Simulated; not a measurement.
Charge is removed step by step from the 1s down level of Sg+, starting from 1s(up 1, down 1) 2s2 2p6 3s2 3p6 3d10 4s2 4p6 4d10 4f14 5s2 5p6 5d10 5f14 6s2 6p6 6d3 7s2. All-electron calculation, scalar-relativistic Kohn-Sham, LDA (Slater exchange, Perdew-Wang correlation), spin-polarised, spherical densities, point nucleus; open shells are filled with parallel spins first (spin-orbit coupling, left out, can overturn this in heavy ions). Program: a radial shooting solver on a logarithmic mesh with Libxc functionals.

removed (e)  E - E(0) (eV)  eigenvalue (eV)  E minus straight line (eV)
0                    0.000          -166422                       0.000
0.25                 41591          -166869                    -159.460
0.5                  83292          -167297                    -208.451
0.75                125099          -167693                    -152.200
1                   167002          -168016                       0.000

Removing the whole electron costs 167002 eV by Delta-SCF, against 166422 eV from minus the eigenvalue at the starting occupation. Slater's transition state (half an electron removed) gives 167297 eV. Integrating minus the eigenvalue over the occupation (Janak's theorem) gives 167273 eV. In this scalar-relativistic scheme the density is built from large components alone, so the theorem holds only approximately. The mean slope of the eigenvalue, de/dn, is 1590 eV per electron.

Time and hardware: 5 timed runs behind this needed 0.49 to 0.53 s of wall time each (median 0.51 s), on one thread (processor not recorded).
